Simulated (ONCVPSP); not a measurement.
## Logarithmic derivatives: gold (Au), ONCV

```
Element                 : gold
Generator               : ONCVPSP 4.0.1
Type                    : optimised norm-conserving Vanderbilt (ONCV)
Functional              : PBE
Relativity              : scalar-relativistic
Frozen core             : [Xe] 4f14
Valence charge          : 11
Reference configuration : 5d10 6s1
Partial waves           : 6s: rc 2.45 bohr, ncon 3, nbas 8, qcut 2.9 1/bohr, 2 projectors, debl 3.9 Ha; p scattering state at 0.16 Ha: rc 2.35 bohr, ncon 4, nbas 9, qcut 4 1/bohr, 2 projectors, debl 1 Ha; 5d: rc 2.30 bohr, ncon 3, nbas 8, qcut 5.5 1/bohr, 2 projectors, debl 2.9 Ha; f scattering state at 0.37 Ha: rc 2.60 bohr, ncon 4, nbas 8, qcut 3.9 1/bohr, 1 projector
Local potential         : polynomial inside 2.05 bohr (lpopt 3, dvloc0 3 Ha)
Core correction         : none
```

The phase is arctan(r·R′/R) of the radial function R(r), unwrapped; energies in Ha, scanned from -2 to 5 Ha. A pole is an energy at which the radial function vanishes at the test radius. The pseudo phase is shifted by a multiple of π to meet the all-electron one at the reference energy, and phase errors are pseudo minus all-electron; the curves can meet again beyond the range given. Levels narrower than the energy grid can be missing from the lists of poles.

Question: For each channel, where are the poles, and over which energies does the pseudopotential scatter like the atom?

Answer:

```csv
channel,radius (bohr),reference energy (Ha),"poles, all-electron","poles, pseudo",unbroken range about the reference energy with phases within 0.05 rad,phase error 1 Ha above the reference energy (rad)
s,2.48,-0.21,0.99,"0.94, 4.55",below 2.3,-0.007
p,2.38,0.16,2.25,"-1.07, 2.27",-0.9 to 3.8,+0.000
d,2.34,-0.25,"0.03, 4.11","0.04, 4.16",the whole range,+0.006
f,2.63,0.37,1.84,1.97,below 2.1,+0.017
```

Note: ghosts flagged at negative energy: p at -29.5 eV; GHOST(+) flagged for s at 126.3 eV. A true bound ghost makes a file unfit for plane-wave use.

Phases in the d channel:

```csv
E (Ha),all-electron,pseudo
-1.98,1.289,1.290
-1.62,1.244,1.245
-1.26,1.165,1.167
-0.90,0.982,0.985
-0.54,0.111,0.116
-0.18,-1.352,-1.352
0.18,-1.660,-1.658
0.54,-1.830,-1.826
0.90,-2.043,-2.035
1.26,-2.515,-2.496
1.62,-3.553,-3.535
1.98,-4.183,-4.179
2.34,-4.415,-4.414
2.70,-4.527,-4.527
3.06,-4.596,-4.596
3.42,-4.644,-4.643
3.78,-4.682,-4.680
4.14,-4.715,-4.711
4.50,-4.746,-4.739
4.86,-4.779,-4.767
```

Run time: the ONCVPSP run behind this took 5.5 s (wall time) on one thread (processor not recorded).
